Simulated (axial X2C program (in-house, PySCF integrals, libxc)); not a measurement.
# Spin–orbit effects down a group: molecules with Fr, HF

Calculated with an axial X2C code built on PySCF integrals, spin-free (one-electron X2C) or two-component (2c: spin–orbit coupling with atomic mean-field Coulomb and Gaunt terms, which also bring small scalar terms), in Dyall basis sets with cores contracted in-house; open shells are unrestricted.

Basis sets: Fr dyall-cv3z, H dyall-v3z, Li dyall-cv3z, Na dyall-cv3z.

| molecule | spin-free state | Re (Å) | ωe (cm⁻¹) | De (eV) | 2c state | Re 2c (Å) | ωe 2c (cm⁻¹) | De 2c (eV) |
| --- | --- | --- | --- | --- | --- | --- | --- | --- |
| FrH | M_S = 0, Λ = 0 | 2.634 | 854.4 | 0.79 | Ω = 0 | 2.621 | 861.8 | 0.80 |
| LiFr | M_S = 0, Λ = 0 | 3.924 | 167.9 | -0.06 | Ω = 0 | 3.910 | 169.0 | -0.05 |
| NaFr | M_S = 0, Λ = 0 | 4.102 | 89.3 | -0.10 | Ω = 0 | 4.089 | 89.9 | -0.10 |

Work out the shifts from the spin-free to the two-component result.



| molecule | 2c state | ΔRe (Å) | Δωe (cm⁻¹) | ΔDe (eV) |
| --- | --- | --- | --- | --- |
| FrH | Ω = 0 | -0.013 | 7.4 | 0.01 |
| LiFr | Ω = 0 | -0.014 | 1.1 | 0.01 |
| NaFr | Ω = 0 | -0.013 | 0.6 | 0.00 |

Shifts of one unit in the last digit are rounding.

Each entry is the lowest single determinant of a limited PBE0 search at one distance. De goes to single-determinant-based atoms at the same level (for ions the charge split of lowest energy) and is withheld (n/a) where an atom does not fit its ground term or J level. Main or longest-lived isotopes.

Cost: 6 timed runs behind this (inputs of 2 atoms) needed 1.9 to 4.9 s of wall time each (median 3 s), on 1 to 2 threads of Arm Neoverse V1 or Arm Neoverse V2. The hosts were shared with other jobs.
